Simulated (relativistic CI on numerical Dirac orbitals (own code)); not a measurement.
## Judd-Ofelt analysis for Md³⁺

Computed by Dirac-Coulomb-Breit CI, orbitals from a KLI potential per configuration, model QED, unscaled Slater integrals (own radial code, finite nucleus).

Configuration 5f12 alone, in intermediate coupling. Take Ω₂ = 1.6, Ω₄ = 0.8, Ω₆ = 4.3 (10⁻²⁰ cm²) and refractive index n = 1.69 as given. A_ED = 64π⁴e²ν³ n(n² + 2)²/[27h(2J + 1)] Σ Ω_λ |U^λ|², in Gaussian units with ν in cm⁻¹, and A_MD is n³ times the free-ion magnetic-dipole rate; a dash marks a rate that is forbidden or under 2 % of the level's free-ion decay.

Emitting level 1S_0 at 82117 cm⁻¹ (radiative decay alone: multiphonon quenching in a host is left out, and the level can lie too high or too low):

```
  To  ν (cm⁻¹)  U² squared  U⁴ squared  U⁶ squared  Free-ion A(M1) (s⁻¹)
3H_6     82117      0.0000      0.0000      0.0000                     -
3F_4     77691      0.0000      0.0544      0.0000                     -
3H_5     66905      0.0000      0.0000      0.0000                     -
3F_2     65670      0.0602      0.0000      0.0000                     -
3H_4     62430      0.0000      0.1307      0.0000                     -
3F_3     61133      0.0000      0.0000      0.0000                     -
3P_2     48860      0.0345      0.0000      0.0000                     -
3H_4     47843      0.0000      0.3445      0.0000                     -
3P_0     45429      0.0000      0.0000      0.0000                     -
1I_6     43623      0.0000      0.0000      0.4834                     -
3P_1     40088      0.0000      0.0000      0.0000                   600
1D_2     33054      0.4642      0.0000      0.0000                     -
```

**Question.** Give the rates, branching ratios and the radiative lifetime.

**Answer.** The rates are:

```
  To  λ (nm)  A_ED (s⁻¹)  A_MD (s⁻¹)  β (%)
3H_6     122           0           0    0.0
3F_4     129       65300           0    6.6
3H_5     149           0           0    0.0
3F_2     152       87300           0    8.8
3H_4     160       81500           0    8.2
3F_3     164           0           0    0.0
3P_2     205       20600           0    2.1
3H_4     209       96700           0    9.7
3P_0     220           0           0    0.0
1I_6     229      553000           0   55.7
3P_1     249           0        2900    0.3
1D_2     303       85900           0    8.7
```

τ_rad = 1.01e-06 s. Computed level positions enter as ν³, so measured ones would change the rates. For the strongest line (229 nm) and an assumed effective width Δλ = 1.6 nm (300 cm⁻¹), the Füchtbauer-Ladenburg formula σ = λ⁴A/(8πcn²Δλ) gives a peak emission cross-section of 45 × 10⁻²⁰ cm². The line to 1D_2 has a large U² element and is therefore hypersensitive to the surroundings through Ω₂.

The run behind this took 0.18 s (wall time) on one thread (processor not recorded).
